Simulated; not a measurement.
Species: the bismuth ion Bi4+. Configuration: [Kr] 4d10 4f14 5s2 5p5.75 5d10 6s1.25 (fractional occupations, a model configuration). Method: Dirac Kohn-Sham, LDA (Slater exchange, Perdew-Wang correlation), spin-unpolarised, spherical densities, point nucleus; open shells fill j = l - 1/2 first; computed with a radial shooting solver on a logarithmic mesh with Libxc functionals.

Normalised radial functions P(r) = r R(r) (large component), r in bohr:

```
   r/bohr * 5d5/2 (the largest magnitude, 1.03, reaches the edge; | marks zero)
 0.001681                             *
 0.002259                             *
 0.003014                             *
 0.004052                             *
 0.005404                             *
 0.007265                             *
  0.00969                             *
  0.01303                             *
  0.01752                             |*
  0.02336                             |*
  0.03141                             | *
  0.04189                             |   *
  0.05632                             |     *
  0.07512                             |       *
    0.101                             |        *
   0.1358                             |      *
   0.1811                             *
   0.2435                    *        |
   0.3248               *             |
   0.4366                     *       |
   0.5824                             |      *
    0.783                             |                     *
    1.053                             |                          *
    1.404                             |                     *
    1.888                             |            *
    2.518                             |    *
    3.385                             |*
    4.515                             *
     6.07                             *
```

5d5/2: eigenvalue -67.535 eV, 2 radial nodes at r = 0.182, 0.517 bohr, <r> = 1.22 bohr, 90 % of the charge inside 1.81 bohr.

Timing: the run behind this took 0.23 s on one thread (processor not recorded).
